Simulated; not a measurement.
## Nudged elastic band run: BF2H4NO

Input file:

```yaml
crystal:
  periodic: [false, false, false]
  atoms:
    - { symbol: B, position_ang: [0.056354, -0.184471, 0.346433] }
    - { symbol: "N", position_ang: [0.107024, -0.384729, 1.733645] }
    - { symbol: H, position_ang: [-0.711396, -0.636814, 2.271013] }
    - { symbol: H, position_ang: [0.985362, -0.473201, 2.22659] }
    - { symbol: F, position_ang: [1.15687, -0.101017, -0.383278] }
    - { symbol: F, position_ang: [-1.12119, -0.200057, -0.283846] }
    - { symbol: O, position_ang: [-0.345231, 2.359935, 0.481363] }
    - { symbol: H, position_ang: [-1.199409, 2.142864, 0.085017] }
    - { symbol: H, position_ang: [-0.437984, 2.07719, 1.400863] }
basis:
  gaussian: { orbitals: def2-SVP }
hamiltonian:
  xc: cam_b3lyp
neb:
  order_check: false
  images: 5
  f_tol: 0.05
  max_iterations: 60
  final_atoms:
    - { symbol: B, position_ang: [-0.19768638, 0.49186184, 0.24689806] }
    - { symbol: "N", position_ang: [0.08615228, 0.14983552, 1.84857515] }
    - { symbol: H, position_ang: [-0.80438404, 0.00429416, 2.32838442] }
    - { symbol: H, position_ang: [0.66123493, -0.69017105, 1.93774632] }
    - { symbol: F, position_ang: [1.06060885, 0.50087148, -0.32260606] }
    - { symbol: F, position_ang: [-0.9429811, -0.5823492, -0.19880793] }
    - { symbol: O, position_ang: [-0.86071408, 1.72929672, 0.31802339] }
    - { symbol: H, position_ang: [-1.08061786, 2.05529552, -0.56037773] }
    - { symbol: H, position_ang: [0.56878741, 0.94076501, 2.27996438] }
  initial_path:
    images:
      - { positions_ang: [[0.056354, -0.184471, 0.346433], [0.107024, -0.384729, 1.733645], [-0.711396, -0.636814, 2.271013], [0.985362, -0.473201, 2.22659], [1.15687, -0.101017, -0.383278], [-1.12119, -0.200057, -0.283846], [-0.345231, 2.359935, 0.481363], [-1.199409, 2.142864, 0.085017], [-0.437984, 2.07719, 1.400863]] }
      - { positions_ang: [[0.03370971, -0.11705171, 0.22686831], [0.07172032, -0.26465205, 1.78483865], [-0.76603313, -0.52381965, 2.31972211], [0.95177933, -0.24038598, 2.29006846], [1.14691845, -0.06072473, -0.48218564], [-1.13379019, -0.11834105, -0.41061894], [-0.29810828, 2.11204035, 0.50889307], [-1.17973838, 2.07410203, 0.17777265], [-0.33605782, 1.73853279, 1.46244133]] }
      - { positions_ang: [[0.01106542, -0.04963243, 0.10730363], [0.03641663, -0.14457511, 1.8360323], [-0.82067026, -0.4108253, 2.36843122], [0.91819666, -0.00757097, 2.35354691], [1.1369669, -0.02043245, -0.58109328], [-1.14639038, -0.03662509, -0.53739188], [-0.25098556, 1.86414571, 0.53642314], [-1.16006776, 2.00534006, 0.2705283], [-0.23413165, 1.39987559, 1.52401965]] }
      - { positions_ang: [[-0.01157887, 0.01778686, -0.01226106], [0.00111295, -0.02449816, 1.88722595], [-0.8753074, -0.29783095, 2.41714033], [0.88461399, 0.22524405, 2.41702537], [1.12701535, 0.01985982, -0.68000092], [-1.15899057, 0.04509086, -0.66416481], [-0.20386284, 1.61625106, 0.56395321], [-1.14039714, 1.93657808, 0.36328396], [-0.13220547, 1.06121838, 1.58559798]] }
      - { positions_ang: [[-0.07361471, 0.17581185, 0.07412531], [0.02945939, 0.03361307, 1.87434235], [-0.85166628, -0.19712258, 2.38755503], [0.8101543, -0.07989432, 2.25726568], [1.10487985, 0.18019704, -0.5608693], [-1.08698741, -0.16405583, -0.50904585], [-0.42281325, 1.65393295, 0.4819766], [-1.12047071, 1.97615056, 0.05539673], [0.10145882, 1.02106726, 1.81705345]] }
      - { positions_ang: [[-0.13565055, 0.33383685, 0.16051169], [0.05780583, 0.09172429, 1.86145875], [-0.82802516, -0.09641421, 2.35796972], [0.73569462, -0.38503269, 2.097506], [1.08274435, 0.34053426, -0.44173768], [-1.01498426, -0.37320251, -0.35392689], [-0.64176367, 1.69161483, 0.39999999], [-1.10054429, 2.01572304, -0.2524905], [0.33512312, 0.98091613, 2.04850891]] }
      - { positions_ang: [[-0.19768638, 0.49186184, 0.24689806], [0.08615228, 0.14983552, 1.84857515], [-0.80438404, 0.00429416, 2.32838442], [0.66123493, -0.69017105, 1.93774632], [1.06060885, 0.50087148, -0.32260606], [-0.9429811, -0.5823492, -0.19880793], [-0.86071408, 1.72929672, 0.31802339], [-1.08061786, 2.05529552, -0.56037773], [0.56878741, 0.94076501, 2.27996438]] }
```

Run as:

```bash
$ dft run input.yaml --threads 4 --pin off --max-ram 5120MiB --backend cpu --events-out ev --progress --plain --runs-dir out
```

Output, in part (warnings, iteration lines, the closing report on the highest movable image, with atoms numbered from 0):

```
NEB end point (image 0): max|allowed force component| = 2.130e-2 eV/Å (the criterion of neb.relax_end_points is 1.000e-2)
NEB end point (image 6): max|allowed force component| = 2.414e-2 eV/Å (the criterion of neb.relax_end_points is 1.000e-2)
NEB iter   1: max|band force component| = 9.444e0 eV/Å  barrier→ = 3.0648 eV  barrier← = 3.8907 eV  Δτ_max = 0.2000 Å  (185 SCF iters)
NEB iter   2: max|band force component| = 2.958e0 eV/Å  barrier→ = 1.4026 eV  barrier← = 2.2286 eV  Δτ_max = 0.1994 Å  (179 SCF iters)
NEB iter   3: max|band force component| = 2.214e0 eV/Å  barrier→ = 0.6487 eV  barrier← = 1.4747 eV  Δτ_max = 0.1969 Å  (150 SCF iters)
NEB iter   4: max|band force component| = 2.556e0 eV/Å  barrier→ = 0.6284 eV  barrier← = 1.4544 eV  Δτ_max = 0.1003 Å  (154 SCF iters)
NEB iter   5: max|band force component| = 1.515e0 eV/Å  barrier→ = 0.5499 eV  barrier← = 1.3758 eV  Δτ_max = 0.1012 Å  (150 SCF iters)
NEB iter   6: max|band force component| = 1.156e0 eV/Å  barrier→ = 0.4130 eV  barrier← = 1.2389 eV  Δτ_max = 0.0697 Å  (147 SCF iters)
NEB iter   7: max|band force component| = 2.667e-1 eV/Å  barrier→ = 0.3681 eV  barrier← = 1.1940 eV  CI = image 2  Δτ_max = 0.0232 Å  (152 SCF iters)
NEB iter   8: max|band force component| = 1.160e-1 eV/Å  barrier→ = 0.3664 eV  barrier← = 1.1923 eV  CI = image 2  Δτ_max = 0.0516 Å  (154 SCF iters)
NEB iter   9: max|band force component| = 1.009e-1 eV/Å  barrier→ = 0.3651 eV  barrier← = 1.1910 eV  CI = image 2  Δτ_max = 0.0709 Å  (155 SCF iters)
NEB iter  10: max|band force component| = 2.140e-1 eV/Å  barrier→ = 0.3642 eV  barrier← = 1.1901 eV  CI = image 2  Δτ_max = 0.0357 Å  (155 SCF iters)
NEB iter  11: max|band force component| = 1.732e-1 eV/Å  barrier→ = 0.3639 eV  barrier← = 1.1898 eV  CI = image 2  Δτ_max = 0.0296 Å  (151 SCF iters)
NEB iter  12: max|band force component| = 3.271e-2 eV/Å  barrier→ = 0.3638 eV  barrier← = 1.1897 eV  CI = image 2  Δτ_max = 0.0000 Å  (289 SCF iters)
Total energy: -9706.16332498 eV, -356.6949231191 hartree
Atom 0 at    -0.044501     0.255946     0.269227 Å, force    -0.003300     0.001186    -0.004349 eV/Å
Atom 1 at    -0.002682     0.050040     1.813506 Å, force     0.006487    -0.011328     0.009801 eV/Å
Atom 2 at    -0.718777    -0.570312     2.185409 Å, force     0.002776     0.000574    -0.001507 eV/Å
Atom 3 at     0.906394    -0.202443     2.196299 Å, force    -0.001608    -0.005662    -0.000197 eV/Å
Atom 4 at     1.113802    -0.001639    -0.377548 Å, force    -0.003117    -0.005661     0.000989 eV/Å
Atom 5 at    -1.174142    -0.249032    -0.304780 Å, force     0.004668    -0.003660    -0.002598 eV/Å
Atom 6 at    -0.238546     1.820629     0.458264 Å, force    -0.011294     0.019129    -0.007957 eV/Å
Atom 7 at    -1.084222     2.126848     0.101413 Å, force     0.009193    -0.005419     0.003050 eV/Å
Atom 8 at    -0.266925     1.369663     1.536010 Å, force    -0.003805     0.010839     0.002769 eV/Å
Dipole moment:    -0.293116     0.183083     0.653857 e Å
```

The forces met the threshold. The order of the point at the top wasn't checked. The orbitals stay closed-shell, which can raise the energy where a bond breaks towards radicals; this wasn't checked here.

Final band (atoms are numbered from 1 in the order of the input):

```json
{"image": "0", "path coordinate (Å)": "0.00", "energy (eV)": "0.00", "O7–H9 (Å)": "0.97", "B1–O7 (Å)": "2.58", "N2–H9 (Å)": "2.54"}
{"image": "1", "path coordinate (Å)": "0.63", "energy (eV)": "0.06", "O7–H9 (Å)": "0.98", "B1–O7 (Å)": "1.93", "N2–H9 (Å)": "2.06"}
{"image": "2", "path coordinate (Å)": "1.26", "energy (eV)": "0.36", "O7–H9 (Å)": "1.17", "B1–O7 (Å)": "1.59", "N2–H9 (Å)": "1.37"}
{"image": "3", "path coordinate (Å)": "1.94", "energy (eV)": "-0.61", "O7–H9 (Å)": "1.95", "B1–O7 (Å)": "1.43", "N2–H9 (Å)": "1.03"}
{"image": "4", "path coordinate (Å)": "2.62", "energy (eV)": "-0.81", "O7–H9 (Å)": "2.30", "B1–O7 (Å)": "1.41", "N2–H9 (Å)": "1.02"}
{"image": "5", "path coordinate (Å)": "3.30", "energy (eV)": "-0.82", "O7–H9 (Å)": "2.38", "B1–O7 (Å)": "1.41", "N2–H9 (Å)": "1.02"}
{"image": "6", "path coordinate (Å)": "3.97", "energy (eV)": "-0.83", "O7–H9 (Å)": "2.55", "B1–O7 (Å)": "1.41", "N2–H9 (Å)": "1.02"}
```

Run time: 66 s on 4 threads of Intel(R) Xeon(R) Platinum 8488C (Sapphire Rapids), on a shared host, peak memory 0.22 GiB.
